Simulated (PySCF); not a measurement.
Isomers of C3H8OSSi2.

All values: PBE0/pcSseg-1 (PySCF) at GFN2-xTB geometries, gas phase, one conformer each.

**Question.** Rank by HOMO energy, lowest first.
A. `[CH3:1][O:2][C:3]1=[CH:4][S:5][SiH2:6][SiH2:7]1` with C1–O2–C3–C4 0°
B. `[O:1]=[CH:2][C@H:3]1[SiH2:4][CH2:5][S:6][SiH2:7]1` with O1–C2–C3–Si4 -54°, C2–C3–Si4–C5 159°, C3–Si4–C5–S6 -34°, Si4–C5–S6–Si7 13°, C5–S6–Si7–C3 13°
C. `[S:1]=[C:2]1[CH2:3][SiH2:4][CH2:5][SiH2:6][O:7]1` with S1–C2–C3–Si4 111°, C2–C3–Si4–C5 53°, C3–Si4–C5–Si6 -6°, Si4–C5–Si6–O7 -30°
D. `[SiH3:1][C@@H:2]1[CH2:3][C:4](=[S:5])[O:6][SiH2:7]1` with Si1–C2–C3–C4 -96°, C2–C3–C4–S5 158°, C3–C4–O6–Si7 6°, C4–O6–Si7–C2 10°
E. `[CH2:1]=[C:2]([CH:3]=[O:4])[SiH2:5][S:6][SiH3:7]` with C1–C2–C3–O4 180°, C1–C2–Si5–S6 0°, C2–Si5–S6–Si7 180°

**Answer.** E (-7.31 eV), B (-6.97 eV), D (-6.31 eV), C (-6.18 eV), A (-5.85 eV).

**Question.** Rank by the lowest IAO charge on any atom, lowest value first.
A. `[SiH3:1][C@@H:2]1[CH2:3][C:4](=[S:5])[O:6][SiH2:7]1` with Si1–C2–C3–C4 -96°, C2–C3–C4–S5 158°, C3–C4–O6–Si7 6°, C4–O6–Si7–C2 10°
B. `[CH3:1][O:2][C:3]1=[CH:4][S:5][SiH2:6][SiH2:7]1` with C1–O2–C3–C4 0°
C. `[S:1]=[C:2]1[CH2:3][SiH2:4][CH2:5][SiH2:6][O:7]1` with S1–C2–C3–Si4 111°, C2–C3–Si4–C5 53°, C3–Si4–C5–Si6 -6°, Si4–C5–Si6–O7 -30°
D. `[CH2:1]=[C:2]([CH:3]=[O:4])[SiH2:5][S:6][SiH3:7]` with C1–C2–C3–O4 180°, C1–C2–Si5–S6 0°, C2–Si5–S6–Si7 180°
E. `[O:1]=[CH:2][C@H:3]1[SiH2:4][CH2:5][S:6][SiH2:7]1` with O1–C2–C3–Si4 -54°, C2–C3–Si4–C5 159°, C3–Si4–C5–S6 -34°, Si4–C5–S6–Si7 13°, C5–S6–Si7–C3 13°

**Answer.** C (-0.858 e), E (-0.703 e), A (-0.670 e), D (-0.459 e), B (-0.335 e).

**Question.** Rank by LUMO energy, highest first.
A. `[S:1]=[C:2]1[CH2:3][SiH2:4][CH2:5][SiH2:6][O:7]1` with S1–C2–C3–Si4 111°, C2–C3–Si4–C5 53°, C3–Si4–C5–Si6 -6°, Si4–C5–Si6–O7 -30°
B. `[O:1]=[CH:2][C@H:3]1[SiH2:4][CH2:5][S:6][SiH2:7]1` with O1–C2–C3–Si4 -54°, C2–C3–Si4–C5 159°, C3–Si4–C5–S6 -34°, Si4–C5–S6–Si7 13°, C5–S6–Si7–C3 13°
C. `[CH3:1][O:2][C:3]1=[CH:4][S:5][SiH2:6][SiH2:7]1` with C1–O2–C3–C4 0°
D. `[CH2:1]=[C:2]([CH:3]=[O:4])[SiH2:5][S:6][SiH3:7]` with C1–C2–C3–O4 180°, C1–C2–Si5–S6 0°, C2–Si5–S6–Si7 180°

**Answer.** C (-0.53 eV), B (-1.05 eV), A (-1.34 eV), D (-2.22 eV).

All values together:

```
                     SMILES  μ (D)  HOMO (eV)  LUMO (eV)  lowest IAO charge (e)  highest IAO charge (e)  lowest Hirshfeld charge (e)  highest Hirshfeld charge (e)
[SiH3][C@@H]1CC(=S)O[SiH2]1   4.83      -6.31      -1.31             -0.670 (C)             +0.985 (Si)                   -0.200 (C)                   +0.428 (Si)
       COC1=CS[SiH2][SiH2]1   1.36      -5.85      -0.53             -0.335 (C)             +0.475 (Si)                   -0.115 (O)                   +0.248 (Si)
       S=C1C[SiH2]C[SiH2]O1   4.97      -6.18      -1.34             -0.858 (C)             +0.997 (Si)                   -0.251 (C)                   +0.423 (Si)
      C=C(C=O)[SiH2]S[SiH3]   1.65      -7.31      -2.22             -0.459 (S)             +0.694 (Si)                   -0.206 (O)                   +0.303 (Si)
   O=C[C@H]1[SiH2]CS[SiH2]1   2.77      -6.97      -1.05             -0.703 (C)             +0.777 (Si)                   -0.232 (O)                   +0.355 (Si)
```

Conformers: `[SiH3:1][C@@H:2]1[CH2:3][C:4](=[S:5])[O:6][SiH2:7]1` with Si1–C2–C3–C4 -96°, C2–C3–C4–S5 158°, C3–C4–O6–Si7 6°, C4–O6–Si7–C2 10°; `[CH3:1][O:2][C:3]1=[CH:4][S:5][SiH2:6][SiH2:7]1` with C1–O2–C3–C4 0°; `[S:1]=[C:2]1[CH2:3][SiH2:4][CH2:5][SiH2:6][O:7]1` with S1–C2–C3–Si4 111°, C2–C3–Si4–C5 53°, C3–Si4–C5–Si6 -6°, Si4–C5–Si6–O7 -30°; `[CH2:1]=[C:2]([CH:3]=[O:4])[SiH2:5][S:6][SiH3:7]` with C1–C2–C3–O4 180°, C1–C2–Si5–S6 0°, C2–Si5–S6–Si7 180°; `[O:1]=[CH:2][C@H:3]1[SiH2:4][CH2:5][S:6][SiH2:7]1` with O1–C2–C3–Si4 -54°, C2–C3–Si4–C5 159°, C3–Si4–C5–S6 -34°, Si4–C5–S6–Si7 13°, C5–S6–Si7–C3 13°.

Timing: 5 timed runs behind this (PBE0/pcSseg-1 NMR shielding; inputs of 15 atoms) took 54 s to 1.8 min of wall time each (median 61 s), on one thread of Arm Neoverse N1 or Intel Xeon at 2.5 GHz. The hosts were shared with other jobs, which can slow a run.
